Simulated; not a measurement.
Values are calculated unless marked as measured or tabulated.
Valence configurations of the thorium ion Th+ (all share [Rn]). Level of theory: non-relativistic Kohn-Sham, SCAN, spin-unpolarised, spherical densities, point nucleus; meta-GGA in the generalised Kohn-Sham scheme; relativity is left out, which matters for an element this heavy (a radial shooting solver on a logarithmic mesh with Libxc functionals). Order these by energy: 7s2 7p1; 6d1 7s1.5 7p0.5; 6d1 7s0.5 7p1.5; 6d1 7p2; 5f0.5 6d1 7s1.5; 6d2 7s1; 5f2 6d1; 6d1 7s1 7p1; 6d1 7s2; 5f0.5 6d1 7s0.5 7p1.

Answer. From the lowest, in eV above it: 5f2 6d1 0.000; 5f0.5 6d1 7s1.5 5.452; 6d2 7s1 7.345; 5f0.5 6d1 7s0.5 7p1 8.115; 6d1 7s2 9.378; 6d1 7s1.5 7p0.5 10.855; 6d1 7s1 7p1 12.276; 6d1 7s0.5 7p1.5 13.686; 6d1 7p2 15.084; 7s2 7p1 15.126. NIST lists [Rn] 6d1 7s2 as the ground configuration; this level of theory puts 5f2 6d1 lower, by 9.378 eV. The energies are those of spherical spin-averaged densities, not of single terms. Relativity is left out, which favours d and f over s occupation in heavy atoms.

Time and hardware: 10 timed runs behind this needed 0.14 to 0.36 s of wall time each (median 0.17 s), on one thread of Intel Xeon Platinum 8375C. The hosts were shared with other jobs, which can slow a run.
